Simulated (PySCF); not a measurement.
Vibration and rotation of AtS

UHF-CCSD(T) constants of AtS, doublet, unpaired electrons π ↑ (At x2c-TZVPPall, S x2c-TZVPPall; spin-free X2C with a Gaussian nucleus (PySCF 2.14); masses 209.9871 and 31.9721 u):

```
ωe              : 364.2 cm⁻¹
ωexe            : 0.838 cm⁻¹
Be              : 0.10358 cm⁻¹
αe              : 0.000403 cm⁻¹
D (centrifugal) : 3.35e-08 cm⁻¹
De to At + S    : 2.00 eV
```

(1) Give the vibrational terms G(v) and spacings up to v = 6.

Correlated steps freeze 39 core orbitals. Spin–orbit coupling is left out, which matters for elements this heavy, above all for dissociation energies. The state is the lowest determinant that a PBE0 search found; another state may lie lower at other levels.

Answers

(1) G(v) = ωe(v+½) − ωexe(v+½)².

```json
{"v": "0", "G(v) (cm⁻¹)": "181.9", "G(v) − G(v−1)": "", "Bv (cm⁻¹)": "0.1034"}
{"v": "1", "G(v) (cm⁻¹)": "544.4", "G(v) − G(v−1)": "362.5", "Bv (cm⁻¹)": "0.1030"}
{"v": "2", "G(v) (cm⁻¹)": "905.3", "G(v) − G(v−1)": "360.8", "Bv (cm⁻¹)": "0.1026"}
{"v": "3", "G(v) (cm⁻¹)": "1264.4", "G(v) − G(v−1)": "359.2", "Bv (cm⁻¹)": "0.1022"}
{"v": "4", "G(v) (cm⁻¹)": "1621.9", "G(v) − G(v−1)": "357.5", "Bv (cm⁻¹)": "0.1018"}
{"v": "5", "G(v) (cm⁻¹)": "1977.8", "G(v) − G(v−1)": "355.8", "Bv (cm⁻¹)": "0.1014"}
{"v": "6", "G(v) (cm⁻¹)": "2331.9", "G(v) − G(v−1)": "354.1", "Bv (cm⁻¹)": "0.1010"}
```
